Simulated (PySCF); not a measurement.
At²⁺ (astatine, charge +2) across methods

[Xe] 4f14 5d10 6s2 6p3, high-spin 4S determinant. Computed with PySCF 2.14 in aug-cc-pVTZ-DK3 (9s8p6d3f, 84 functions), with scalar relativity by spin-free X2C-1e.

| method | E (hartree) | mean ε 6s α (eV) | mean ε 6s β (eV) | mean ε 6p α (eV) | Σ⟨r²⟩ (bohr²) | ⟨S²⟩ |
| --- | --- | --- | --- | --- | --- | --- |
| M06 | -22870.33 | -39.054 | -37.001 | -24.899 | 54.35 | 3.750 |
| UHF | -22863.69263 | -45.930 | -38.703 | -28.669 | 54.53 | 3.754 |
| LDA | -22856.55 | -38.112 | -36.347 | -24.186 | 54.17 | 3.751 |
| r2SCAN | -22870.10 | -38.780 | -35.759 | -24.571 | 54.12 | 3.753 |
| r2SCAN0 | -22869.80 | -40.818 | -36.889 | -25.786 | 54.10 | 3.753 |
| PBE | -22870.27 | -37.899 | -35.810 | -24.072 | 54.22 | 3.751 |

Question: Estimate the same row for PBE0.

Answer: E (hartree) = -22869.91; mean ε 6s α (eV) = -40.183; mean ε 6s β (eV) = -36.888; mean ε 6p α (eV) = -25.430; Σ⟨r²⟩ (bohr²) = 54.16; ⟨S²⟩ = 3.752.

Spin-orbit coupling, which splits the p, d and f shells strongly at this Z, is absent. Spin-orbit coupling is strong in this species (close to jj coupling), so the high-spin LS determinant is a model state, not a physical level.
